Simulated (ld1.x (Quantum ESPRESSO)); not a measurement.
# Logarithmic derivatives: Np, TM

neptunium (Np), norm-conserving Troullier–Martins (Kleinman–Bylander form), made with ld1.x (Quantum ESPRESSO) 7.5 (PBE, scalar-relativistic). Core [Xe] 4f14 5d10, reference 5f3.5 6s2 6p6 6d1.5 7s2 7p0. Waves: 6s (bound): rc 1.75 bohr; 6p (bound): rc 1.38 bohr; 6d (bound): rc 2.55 bohr; 5f (bound): rc 1.30 bohr. Local part: all-electron potential smoothed inside 1.95 bohr (lloc = -1). Core correction: a·sin(br)/r model core inside 1.15 bohr.

Occupied shells without a wave of their own: 7s. They enter only through the test configuration that unscreens the potential, and ld1.x also counts them in the model core charge.

The phase is arctan(r·u′/u) with u = r·R(r), unwrapped; energies in Ry, scanned from -6 to 5 Ry. A pole is an energy at which the radial function vanishes at the test radius. The pseudo phase is shifted by a multiple of π to meet the all-electron one at the reference energy, and phase errors are pseudo minus all-electron; the curves can meet again beyond the range given. Levels narrower than the energy grid can be missing from the lists of poles.

Question: For each channel, where are the poles, and over which energies does the pseudopotential scatter like the atom?

Answer:

```json
{"channel": "s", "radius (bohr)": "2.75", "reference energy (Ry)": "-3.78", "poles, all-electron": "-3.66, 3.60", "poles, pseudo": "-3.66, 1.12, 4.23", "unbroken range about the reference energy with phases within 0.05 rad": "below -0.6", "phase error 1 Ry above the reference energy (rad)": "-0.001"}
{"channel": "p", "radius (bohr)": "2.75", "reference energy (Ry)": "-1.84", "poles, all-electron": "-1.43", "poles, pseudo": "-1.44, 3.40", "unbroken range about the reference energy with phases within 0.05 rad": "below 0.7", "phase error 1 Ry above the reference energy (rad)": "-0.003"}
{"channel": "d", "radius (bohr)": "2.75", "reference energy (Ry)": "-0.20", "poles, all-electron": "1.26", "poles, pseudo": "1.21", "unbroken range about the reference energy with phases within 0.05 rad": "below 2.5", "phase error 1 Ry above the reference energy (rad)": "-0.006"}
{"channel": "f", "radius (bohr)": "2.75", "reference energy (Ry)": "-0.43", "poles, all-electron": "-0.28, 4.83", "poles, pseudo": "-0.28", "unbroken range about the reference energy with phases within 0.05 rad": "below 1.7", "phase error 1 Ry above the reference energy (rad)": "+0.004"}
```

The potential misses its own reference levels by up to 0.3 eV. ld1.x takes every shell without a wave as core, so the model core holds the 7s electrons as well and exchange and correlation see them twice. This cancels in the reference configuration, but the file is broken for other ones, and its errors say nothing about a proper core correction.

Phases in the f channel:

```tsv
E (Ry)	all-electron	pseudo
-6.00	1.427	1.427
-5.48	1.421	1.421
-4.96	1.414	1.414
-4.44	1.406	1.406
-3.92	1.396	1.396
-3.40	1.384	1.384
-2.88	1.369	1.369
-2.36	1.349	1.349
-1.84	1.320	1.321
-1.32	1.270	1.270
-0.80	1.099	1.100
-0.28	-1.573	-1.572
0.24	-1.813	-1.811
0.76	-1.937	-1.932
1.28	-2.134	-2.118
1.80	-2.656	-2.586
2.32	-3.774	-3.663
2.84	-4.320	-4.271
3.36	-4.515	-4.486
3.88	-4.612	-4.590
4.40	-4.674	-4.654
4.92	-4.720	-4.700
```

The run behind this took 3.5 s (wall time) on one thread (processor not recorded).
